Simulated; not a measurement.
Gas-phase electronic energies from the program, PBE0-D4/def2-TZVP geometries. CCSD(T)/CBS is the MP2 limit (def2-TZVPP, def2-QZVPP) plus CCSD(T) − MP2 in def2-TZVPP, frozen cores. This one scheme is used for every species. Functionals use def2-TZVPP. For Ga outer-core shells are correlated without core-valence functions, which leaves a few kJ/mol of doubt a bond. Scalar relativity is left out up to krypton. Each species was taken in one conformer, which may not be the lowest. Close contacts that the SMILES don't draw, and that count in the energies: Ga···S 2.53 Å in `S[PH][GaH2]`.

`C#C[SiH2][GaH2]` + `PS` → `S[PH][GaH2]` + `C#C[SiH3]`  (cleavage of the Ga–Si bond)

`C#C[SiH2][GaH2]`:

Cartesian coordinates in Å:
```
C -0.756 -0.121 -2.488
C -0.404 -0.449 -1.381
Si 0.132 -0.862 0.314
Ga 0.461 1.124 1.652
H -1.068 0.161 -3.468
H 1.392 -1.651 0.226
H -0.902 -1.739 0.931
H 0.176 2.559 1.081
H 0.969 0.977 3.134
```

`PS`:

Cartesian coordinates in Å:
```
P -0.587 -0.501 -0.216
S 1.116 0.712 0.111
H -1.569 0.511 -0.051
H -0.738 -0.969 1.116
H 1.778 0.247 -0.959
```

`S[PH][GaH2]`:

```xyz
7

S    -1.056    0.622    0.920
P     0.778    1.322   -0.072
Ga    0.315   -0.935   -0.520
H    -0.470    0.370    2.103
H     0.008    1.833   -1.151
H     1.012   -1.928    0.463
H    -0.587   -1.284   -1.743
```

`C#C[SiH3]`:

Cartesian coordinates in Å:
```
C 0.406 -1.660 0.962
C 0.157 -0.639 0.371
Si -0.221 0.904 -0.524
H 0.627 -2.562 1.485
H -1.469 1.493 0.020
H 0.899 1.860 -0.348
H -0.399 0.604 -1.966
```

CCSD(T)/CBS gives -0.54 eV.

Task: Another level gave -0.41 eV. Which?
A. r2SCAN/def2-TZVPP
B. MP2/def2-TZVPP
C. LC-ωPBE/def2-TZVPP
D. HF/def2-TZVPP

Result: C. LC-ωPBE -0.41, HF/def2-TZVPP -0.27, r2SCAN -0.53, MP2/def2-TZVPP -0.59 eV.

Largest T1 diagnostic among the species: 0.014.

Leaving LDA and LC-ωPBE aside and taking each functional with its dispersion term where it has one, the values, not all of them listed here, spread over 0.12 eV, from r2SCAN-D4 to CAM-B3LYP-D4. LDA lies −0.14 eV from PBE without D4. In def2-TZVPP, CCSD(T) changes the Hartree–Fock value by −0.24 eV (the triples alone add −0.06 eV) and MP2 changes it by −0.32 eV. The D4 term adds −0.05 eV with B3LYP and −0.02 eV with PBE0; it sums over pairs of atoms, weighted by their polarisabilities, and B3LYP, whose exchange is more repulsive, gets the larger term.

B3LYP here is the variant with VWN-RPA as its local correlation; programs differ in this.

CCSD(T)/CBS has its own doubt, a few kJ/mol and more with outer-core shells, so smaller differences from it don't rank the levels.

Wall times of runs on species here (5 to 9 atoms): LC-wPBE/def2-TZVPP single point (3 runs), 1.1 to 4.3 s each; CAM-B3LYP-D4/def2-TZVPP single point (4 runs), 1.1 to 6 s each; r2SCAN-D4/def2-TZVPP single point (4 runs), 1.5 to 8 s each; MP2/def2-QZVPP single point (3 runs), 4.9 to 35 s each; CCSD(T)/def2-TZVPP single point (4 runs), 4.2 s to 2.7 min each; CCSD(T)/def2-QZVPP single point, 47 s. They ran on 2 threads of AMD EPYC 9R45 or Arm Neoverse V1 (where recorded). Some hosts were shared, and the program was a development build.
